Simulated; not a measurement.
Gas-phase electronic energies from the program, PBE0-D4/def2-TZVP geometries. CBS: MP2 limit from def2 TZ/QZ plus the TZ coupled-cluster correction, frozen cores. Functionals use def2-TZVPP. B3LYP here is the variant with VWN-RPA as its local correlation; programs differ in this. For Ge outer-core shells are correlated without core-valence functions, which leaves a few kJ/mol of doubt a bond. Scalar relativity is left out up to krypton.

`C[Si](F)(F)[GeH3]` → `C[SiH](F)F` + `[GeH2]`  (germylene loss)

| level | ΔE (kJ/mol) | difference from CCSD(T)/CBS |
| --- | --- | --- |
| PBE-D4 | 183.6 | 9.4 |
| r2SCAN-D4 | 192.0 | 17.8 |
| PBE0-D4 | 188.4 | 14.2 |
| ωB97M-V | 165.7 | -8.5 |
| B2PLYP | 162.9 | -11.3 |
| PBE | 175.0 | 0.8 |
| r2SCAN | 189.7 | 15.5 |
| PBE0 | 180.8 | 6.6 |
| B3LYP | 148.0 | -26.2 |
| MP2/def2-TZVPP | 187.7 | 13.5 |
| SCS-MP2/def2-TZVPP | 171.2 | -3.0 |
| CCSD/def2-TZVPP | 170.0 | -4.2 |
| MP2/def2-QZVPP | 186.1 | 11.9 |
| HF/CBS(def2) | 133.0 | -41.2 |
| MP2/CBS(def2) | 185.8 | 11.6 |
| CCSD/CBS(def2) | 168.1 | -6.1 |
| CCSD(T)/CBS | 174.2 | 0 |

Largest T1 diagnostic among the species: 0.012.

The D4 term adds +13.8 kJ/mol with B3LYP and +7.6 kJ/mol with PBE0; it sums over pairs of atoms, weighted by their polarisabilities, and B3LYP, whose exchange is more repulsive, gets the larger term. In def2-TZVPP, CCSD(T) changes the Hartree–Fock value by +41.5 kJ/mol (the triples alone add +6.1 kJ/mol) and MP2 changes it by +53.2 kJ/mol.

CCSD(T)/CBS has its own doubt, a few kJ/mol and more with outer-core shells, so smaller differences from it don't rank the levels.

Wall-clock times of runs on species here (3 to 11 atoms): PBE-D4/def2-TZVPP single point (3 runs), 0.6 to 3.8 s each; PBE0-D4/def2-TZVP vibrational analysis (2 runs), 3 s to 2.1 min each. They ran on 2 threads of AMD EPYC 7R13 (where recorded). Some hosts were shared, so the times are rough. The program was a development build.
